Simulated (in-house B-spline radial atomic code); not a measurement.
**Cf⁴⁺: [Rn] 5f8**

Method: Dirac-Kohn-Sham PBE0, spherical fractional occupations, Fermi nucleus of rms radius 5.84348 fm. Calculated with a B-spline radial code for spherical atoms.

Screening seen three ways: the hydrogenic charge with the same mean radius, Z_r = [3n² - l(l+1)]/(2<r>), the one with the same energy, Z_e = n√(-2ε), and Slater's rules. Values are occupation-weighted means over j. An effective charge above Z reflects the relativistic contraction of the inner shells.

| shell | electrons | ε (eV) | <r> (bohr) | Z_r | Z_e | Slater |
| --- | --- | --- | --- | --- | --- | --- |
| 1s | 2 | -135370 | 0.0124 | 120.94 | 99.75 | 97.70 |
| 2s | 2 | -25999 | 0.05116 | 117.27 | 87.43 | 93.85 |
| 2p | 6 | -21636 | 0.0484 | 103.30 | 79.76 | 93.85 |
| 3s | 2 | -6752.2 | 0.1336 | 101.06 | 66.83 | 86.75 |
| 3p | 6 | -5533.2 | 0.1382 | 90.47 | 60.50 | 86.75 |
| 3d | 10 | -4355.1 | 0.1278 | 82.13 | 53.67 | 76.85 |
| 4s | 2 | -1829.5 | 0.2887 | 83.14 | 46.38 | 70.25 |
| 4p | 6 | -1424.1 | 0.311 | 73.95 | 40.92 | 70.25 |
| 4d | 10 | -986.98 | 0.3246 | 64.70 | 34.07 | 58.85 |
| 4f | 14 | -571.57 | 0.3159 | 56.97 | 25.93 | 47.45 |
| 5s | 2 | -457.64 | 0.5907 | 63.49 | 29.00 | 40.35 |
| 5p | 6 | -325.82 | 0.662 | 55.13 | 24.47 | 40.35 |
| 5d | 10 | -178.48 | 0.7713 | 44.73 | 18.11 | 26.85 |
| 6s | 2 | -103.03 | 1.277 | 42.30 | 16.51 | 13.45 |
| 6p | 6 | -68.974 | 1.538 | 34.46 | 13.51 | 13.45 |
| 5f | 8 | -48.868 | 1.086 | 28.99 | 9.48 | 17.55 |

The least bound orbital is 5f7/2 at -48.08 eV, while the most diffuse is 6p3/2 (<r> = 1.609 bohr against 1.098 bohr): energy order and size order differ.

Spin-orbit splittings of the orbital energies (j = l + 1/2 above j = l - 1/2 when positive): 2p 5267 eV, 3p 1236 eV, 3d 240.8 eV, 4p 333.6 eV, 4d 59.97 eV, 4f 16.39 eV, 5p 84.82 eV, 5d 12.79 eV, 6p 15.26 eV, 5f 1.83 eV.

For the 1s electron the small component carries 14.8 % of the norm, the zero-frequency Breit interaction raises the level by 639.6 eV, self-energy by 455.6 eV, and vacuum polarisation lowers it by 125.3 eV.

Caution: exact exchange at fractional occupations of open shells leaves self-interaction of up to several eV.

Time and hardware: the calculation behind this took 3.2 s of wall time on one thread (processor not recorded).
